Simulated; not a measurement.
Values are calculated unless marked as measured or tabulated.
Polarisability of the einsteinium ion Es5+, [Rn] 5f8, at imaginary frequency. Code: a radial shooting solver on a logarithmic mesh with Libxc functionals. Model: scalar-relativistic Kohn-Sham, LDA (Slater exchange, VWN5 correlation), spin-polarised, spherical densities, finite nucleus; open shells are filled with parallel spins first (spin-orbit coupling, left out, can overturn this in heavy ions); Fermi nuclear charge, rms radius 5.85 fm (estimated from 0.836 A^(1/3) + 0.57 fm). Response by self-consistent Sternheimer equations with the Hartree and adiabatic LDA kernel, the relativistic mass of each level held fixed and spin-orbit coupling left out.

w (hartree),alpha1(iw) (bohr^3)
0.00266,4.596
0.0143,4.595
0.0360,4.593
0.0697,4.586
0.118,4.568
0.186,4.528
0.280,4.446
0.413,4.288
0.605,4.003
0.892,3.528
1.35,2.824
2.12,1.955
3.59,1.105
6.94,0.4560
17.5,0.1070

Static values: alpha1 = 4.596 bohr^3 (0.6810 angstrom^3; uncoupled 8.843). C6 = 28.98, triple-dipole C9 = 93.78 atomic units. One-pole (London) frequency 4 C6 / (3 alpha1^2) = 1.829 hartree, against 2.427 for minus the highest occupied eigenvalue.

The calculation behind this needed 4.6 s on one thread (processor not recorded).
